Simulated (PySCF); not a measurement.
Dipole response of At- (astatine, charge -1)

[Rn], closed-shell 1S. Calculation: PySCF 2.14, in aug-cc-pVDZ-PP with ECP60MDF (5s4p3d, 32 functions); a scalar-relativistic core potential. Coupled (time-dependent) response in atomic units; α is the mean over directions. A double-zeta set is small for polarisabilities.

```json
{"method": "UHF", "mean α (bohr³)": "59.44", "C₆ (like pair)": "898.6", "S(−4)": "759.1"}
{"method": "PBE", "mean α (bohr³)": "68.08", "C₆ (like pair)": "1061", "S(−4)": "1158"}
{"method": "PBE0", "mean α (bohr³)": "64.85", "C₆ (like pair)": "999.3", "S(−4)": "988.3"}
{"method": "r2SCANh", "mean α (bohr³)": "64.50", "C₆ (like pair)": "1024", "S(−4)": "902.2"}
{"method": "wB97M-V", "mean α (bohr³)": "63.48", "C₆ (like pair)": "952.9", "S(−4)": "993.5"}
```

S(−4) is the Cauchy moment in α(ω) = α(0) + S(−4) ω² + …

α(iu) at UHF:

```
u (hartree)  α(iu) (bohr³)
          0          59.44
     0.0500          57.64
      0.100          53.16
      0.200          42.19
      0.300          32.77
      0.500          20.14
      0.750          11.89
       1.00          7.690
       1.50          3.910
       2.00          2.346
       3.00          1.109
       5.00         0.4178
```

A single London oscillator, α(iu) = α/(1 + u²/ω²), gives C₆ = (3/4) ω α². Matching the computed C₆ needs ω = 4 × 898.6 / (3 × 59.44²) = 0.339 hartree.

For an ion, C₆ is the dispersion term alone; charge-induced terms of lower order in 1/R come first.

Energies and moments cover only the electrons outside the core potential. Spin-orbit coupling, which splits the p, d and f shells strongly at this Z, is absent.
